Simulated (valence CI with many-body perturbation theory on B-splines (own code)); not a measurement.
# Level structure of Fr72+

Computed by valence CI with perturbative core correlation (CI+MBPT): five valence electrons over a frozen Dirac-Fock core [Ne], a basis of 11 s, 11 p, 10 d, 8 f, 5 g, 2 h functions for each j, with the one-electron correlation potential Σ1, the two-electron term Σ2, the three-electron term Σ3, Breit, model QED; selected CI, second order for the rest, scaled by the run's own slope (own B-spline code, finite nucleus).

No measured spectrum was set against this ion. As an estimate, large intervals hold to a few tenths of a per cent, small ones and those within an open d or f shell to about a per cent. Among the levels kept, up to 3300 cm⁻¹ of a level comes from second order outside the variational space, and about a tenth of that is noise between levels of different J, which matters for small intervals.

Levels 46 to 90 of 172, with energies above the lowest level, (3s^2 3p1/2^2 3p3/2) J=3/2. "Leading %" is the weight of the configuration and term that name the level; weights of strongly mixed levels are sums over their largest components and can fall short. In the jj column 3d3/2^4 stands for four electrons in 3d with j = 3/2.

```csv
No.,Configuration,Term,J,E (eV),Leading %,Second component,g,Leading jj
46,3s2 3p 3d2,4P°,1/2,1535.8,47,27 % 3s2 3p 3d2 4D°,1.756,3s^2 3p1/2 3d3/2 3d5/2 (97 %)
47,3s2 3p 3d2,2H°,9/2,1536.3,54,31 % 3s2 3p 3d2 2G°,1.001,3s^2 3p1/2 3d3/2 3d5/2 (99 %)
48,3s 3p2 3d2,4F,3/2,1565.4,43,25 % 3s 3p2 3d2 6G,0.482,3s 3p1/2^2 3d3/2^2 (99 %)
49,3s2 3p3,2P°,3/2,1566.1,50,28 % 3s2 3p3 2D°,1.305,3s^2 3p3/2^3 (98 %)
50,3s 3p2 3d2,4F,5/2,1578.2,23,10 % 3s 3p2 3d2 2F,1.037,3s 3p1/2^2 3d3/2^2 (98 %)
51,3s2 3p 3d2,4D°,5/2,1580.5,22,15 % 3s2 3p 3d2 4F°,1.141,3s^2 3p1/2 3d3/2 3d5/2 (77 %)
52,3s2 3p 3d2,2F°,7/2,1584.0,41,25 % 3s2 3p 3d2 2G°,1.108,3s^2 3p1/2 3d3/2 3d5/2 (85 %)
53,3s2 3p 3d2,2P°,3/2,1592.0,23,19 % 3s2 3p 3d2 4D°,1.309,3s^2 3p1/2 3d3/2 3d5/2 (81 %)
54,3s 3p2 3d2,4P,1/2,1604.5,43,19 % 3s 3p2 3d2 6D,2.173,3s 3p1/2^2 3d3/2^2 (98 %)
55,3s2 3p 3d2,4D°,7/2,1715.1,38,28 % 3s2 3p 3d2 2F°,1.229,3s^2 3p1/2 3d5/2^2 (97 %)
56,3s2 3p 3d2,2G°,9/2,1718.5,34,26 % 3s2 3p 3d2 4G°,1.115,3s^2 3p1/2 3d5/2^2 (99 %)
57,3s2 3p 3d2,2P°,3/2,1728.1,29,23 % 3s2 3p 3d2 2D°,1.308,3s^2 3p1/2 3d5/2^2 (98 %)
58,3s2 3p 3d2,2F°,5/2,1730.0,38,27 % 3s2 3p 3d2 2D°,1.083,3s^2 3p1/2 3d5/2^2 (98 %)
59,3s 3p2 3d2,4F,7/2,1750.4,29,14 % 3s 3p2 3d2 6G,1.205,3s 3p1/2^2 3d3/2 3d5/2 (99 %)
60,3s 3p2 3d2,4F,5/2,1755.0,23,15 % 3s 3p2 3d2 6G,1.153,3s 3p1/2^2 3d3/2 3d5/2 (99 %)
61,3s2 3p 3d2,2P°,1/2,1761.8,70,20 % 3s2 3p 3d2 4D°,0.640,3s^2 3p1/2 3d5/2^2 (98 %)
62,3s 3p2 3d2,4P,3/2,1763.9,29,24 % 3s 3p2 3d2 6D,1.555,3s 3p1/2^2 3d3/2 3d5/2 (99 %)
63,3s 3p4,4P,3/2,1768.2,69,16 % 3s 3p4 2D,1.491,3s 3p1/2 3p3/2^3 (86 %)
64,3s 3p2 3d2,2G,9/2,1772.5,29,14 % 3s 3p2 3d2 4F,1.162,3s 3p1/2^2 3d3/2 3d5/2 (98 %)
65,3s 3p2 3d2,2F,5/2,1775.1,25,12 % 3s 3p2 3d2 4G,1.108,3s 3p1/2^2 3d3/2 3d5/2 (99 %)
66,3s 3p2 3d2,2G,7/2,1782.8,34,23 % 3s 3p2 3d2 4H,0.927,3s 3p1/2^2 3d3/2 3d5/2 (99 %)
67,3s 3p2 3d2,2P,3/2,1784.8,22,8 % 3s 3p2 3d2 4F,1.090,3s 3p1/2^2 3d3/2 3d5/2 (98 %)
68,3s 3p2 3d2,2P,1/2,1792.1,34,21 % 3s 3p2 3d2 4D,1.249,3s 3p1/2^2 3d3/2 3d5/2 (98 %)
69,3s 3p4,2D,5/2,1792.5,61,26 % 3s 3p4 4P,1.291,3s 3p1/2 3p3/2^3 (87 %)
70,3s 3p4,2P,1/2,1815.4,43,24 % 3s 3p4 4P,1.423,3s 3p1/2 3p3/2^3 (68 %)
71,3s 3p4,2P,3/2,1818.4,35,24 % 3s 3p4 2D,1.146,3s 3p1/2 3p3/2^3 (73 %)
72,3s2 3p2 3d,2F,7/2,1861.5,42,28 % 3s2 3p2 3d 2G,1.088,3s^2 3p3/2^2 3d3/2 (99 %)
73,3s2 3p2 3d,2D,5/2,1865.5,26,23 % 3s2 3p2 3d 4D,1.148,3s^2 3p3/2^2 3d3/2 (88 %)
74,3s2 3p2 3d,4D,3/2,1873.4,21,20 % 3s2 3p2 3d 4P,1.159,3s^2 3p3/2^2 3d3/2 (73 %)
75,3s2 3p2 3d,4P,1/2,1876.3,37,21 % 3s 3p4 2P,1.675,3s^2 3p3/2^2 3d3/2 (69 %)
76,3s2 3p2 3d,2D,3/2,1891.6,64,12 % 3s2 3p2 3d 4F,0.814,3s^2 3p3/2^2 3d3/2 (86 %)
77,3s 3p2 3d2,4F,9/2,1941.0,33,13 % 3s 3p2 3d2 6D,1.263,3s 3p1/2^2 3d5/2^2 (98 %)
78,3s 3p2 3d2,4P,5/2,1958.4,22,16 % 3s 3p2 3d2 2D,1.343,3s 3p1/2^2 3d5/2^2 (99 %)
79,3s 3p2 3d2,2F,7/2,1965.7,26,10 % 3s 3p2 3d2 2G,1.082,3s 3p1/2^2 3d5/2^2 (98 %)
80,3s 3p2 3d2,2D,3/2,1973.3,26,16 % 3s 3p2 3d2 4F,1.055,3s 3p1/2^2 3d5/2^2 (98 %)
81,3s 3p2 3d2,4P,1/2,1996.6,42,21 % 3s 3p2 3d2 2S,1.980,3s 3p1/2^2 3d5/2^2 (98 %)
82,3s2 3p2 3d,2F,7/2,2001.5,50,39 % 3s2 3p2 3d 4D,1.233,3s^2 3p3/2^2 3d5/2 (99 %)
83,3s2 3p2 3d,4F,9/2,2003.4,64,35 % 3s2 3p2 3d 2G,1.237,3s^2 3p3/2^2 3d5/2 (99 %)
84,3s 3p3 3d,6D°,3/2,2014.5,28,24 % 3s 3p3 3d 4D°,1.263,3s 3p1/2 3p3/2^2 3d3/2 (86 %)
85,3s2 3p2 3d,2P,1/2,2016.5,61,23 % 3s2 3p2 3d 2S,1.107,3s^2 3p3/2^2 3d5/2 (98 %)
86,3s 3p3 3d,6D°,1/2,2025.0,46,20 % 3s 3p3 3d 4D°,2.144,3s 3p1/2 3p3/2^2 3d3/2 (98 %)
87,3s 3p3 3d,4F°,5/2,2028.1,36,26 % 3s 3p3 3d 6D°,1.204,3s 3p1/2 3p3/2^2 3d3/2 (96 %)
88,3s2 3p2 3d,2D,5/2,2040.5,73,17 % 3s2 3p2 3d 4D,1.193,3s^2 3p3/2^2 3d5/2 (99 %)
89,3s 3p3 3d,4G°,7/2,2042.5,36,20 % 3s 3p3 3d 4F°,1.167,3s 3p1/2 3p3/2^2 3d3/2 (98 %)
90,3s2 3p2 3d,2P,3/2,2053.5,45,25 % 3s2 3p2 3d 2D,1.194,3s^2 3p3/2^2 3d5/2 (97 %)
```

Cost: the run behind this took 2.7 min of wall time on one thread of Arm Neoverse V1. The host was shared with other jobs.
